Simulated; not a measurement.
**Hydrogen shift through a shuttle**

Start structure (CH6O2SSi, singlet), relaxed at PBE0-D4/def2-TZVP:

H1  (-0.266, -1.976, -0.424)
S2  (-0.767, -0.938, -1.152)
C3  (-0.041, 0.329, -0.165)
Si4  (-0.425, 2.134, -0.714)
O5  (0.659, 0.128, 0.805)
H6  (0.990, -1.709, 1.223)
O7  (0.866, -2.658, 1.054)
H8  (-1.278, 2.129, -1.927)
H9  (0.875, 2.794, -0.982)
H10  (-1.119, 2.793, 0.418)
H11  (0.507, -3.025, 1.864)
(Å)

The step: CH₄OSSi ([O][C]([SiH3])[SH]) + H₂O → CH₄OSSi ([OH][C]([SiH3])[S]) + H₂O; bonds formed: H1–O7, O5–H6; bonds broken: H1–S2, H6–O7. Program: an electronic-structure code. Basis: def2-TZVPP and def2-QZVPP. Cores are frozen in the correlated methods. Extrapolation: Hartree–Fock as exp(−7.88 √X), correlation as X^−2.97. Energies below are by CCSD(T) at an estimated basis limit (MP2 extrapolated from triple and quadruple zeta, plus CCSD(T) − MP2 in triple zeta).

What are the electronic barrier and the energy of the step, from the start structure to the end structure? (To be estimated.)

By the calculation: Barrier 0.532 eV; step energy -0.127 eV (downhill); reverse barrier, their difference, 0.659 eV. Barrier and step energy count from the start structure, the reverse barrier from the end structure.

The saddle point: One imaginary mode of 1027i cm⁻¹.
```
 pair  start (Å)  saddle (Å)  end (Å)
H1–O7       1.98        1.19     0.98
O5–H6       1.91        1.39     1.00
H1–S2       1.36        1.67     2.35
H6–O7       0.97        1.08     1.64
```

Zero-point energy (harmonic, PBE0-D4): ZPE is 1.848 eV at the start and 1.787 eV at the saddle, so the barrier goes from 0.532 to 0.470 eV.

The T1 diagnostic stays at or below 0.018.

Labels in which every atom is bracketed show which atoms are joined, not bond orders.

For scale, one of the runs: CCSD(T)/def2-TZVPP, 261 basis functions, launched by `dft run in.yaml --threads 8 --pin off --events-out ev --progress --plain --max-ram 19148MiB`. The run took 25 s on 8 CPU threads of an Intel Xeon 6975P-C (shared host), with 6.6 GiB of host memory at its peak.
